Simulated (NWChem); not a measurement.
|  | SMILES | formula | geometry optimised at |
|---|---|---|---|
| A | [NH2][Cd][SeH] | CdNH3Se | PBE0/def2-SVP |
| B | [SeH][Se]N | NH3Se2 | PBE0/def2-SVP |
| C | N[Te][SeH] | NH3TeSe | PBE0/def2-SVP |
| D | [NH2][Be][SeH] | BeNH3Se | PBE0/def2-SVP |

**Question.** Rank by lowest singlet excitation energy, lowest first, as NWChem gives it at B3LYP/def2-SVPD, TDA; def2 core potentials past Kr. Flexible species stand in one conformer each, which need not be the lowest.

**Answer.** C (3.34 eV), B (3.96 eV), A (4.24 eV), D (5.20 eV)
